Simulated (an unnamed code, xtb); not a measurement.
One start, two levels: H6NSi2 (charge -1), drawn as [NH-][SiH2][SiH3].

```xyz
9

Si    -0.5052    -0.5116     0.6898
Si     0.0366     0.8866    -0.9656
N      0.7581    -1.7682     0.8470
H     -1.7955    -1.1487     0.3881
H     -0.6104     0.2392     1.9497
H      1.3287     1.5204    -0.6645
H      0.1399     0.1348    -2.2251
H     -1.0015     1.9201    -1.0925
H      1.6492    -1.2725     1.0729
```
Charge -1, spin multiplicity 1.

With GFN2-xTB (xtb) the first stationary point (minimum) lies 65.6 kJ/mol below the start; the intended bonds are there; point group C1.

**Question.** What does PBE0/def2-TZVPD, restricted (unnamed code) give from the same start?

**Answer.** The same connectivity: the first stationary point (minimum) lies 61.3 kJ/mol below the start; the intended bonds are there; point group C1.
Distances (Å): Si1–Si2 2.403, Si1–N3 1.653, Si1–H4 1.508, Si1–H5 1.532, Si2–H6 1.507, Si2–H7 1.505, Si2–H8 1.511, N3–H9 1.015; angles (°): Si2–Si1–N3 118.6, Si2–Si1–H4 101.5, Si2–Si1–H5 97.8, N3–Si1–H4 111.6, N3–Si1–H5 122.1, H4–Si1–H5 102.0, Si1–Si2–H6 113.4, Si1–Si2–H7 115.2, Si1–Si2–H8 116.7, H6–Si2–H7 103.4, H6–Si2–H8 103.1, H7–Si2–H8 103.5, Si1–N3–H9 115.5. PBE0: Another start of this set ends 111.1 kJ/mol lower at this level (bonds 6 H–Si, 2 N–Si; Cs). Bonds are judged by distance (1.2 times the sum of covalent radii, 1.32 for bridging hydrogen, 1.5 where pieces are held stiffly; atoms across a flat four-ring of two O, N, S or halogen bridges, and doubly bridged s-block atoms, are not joined).
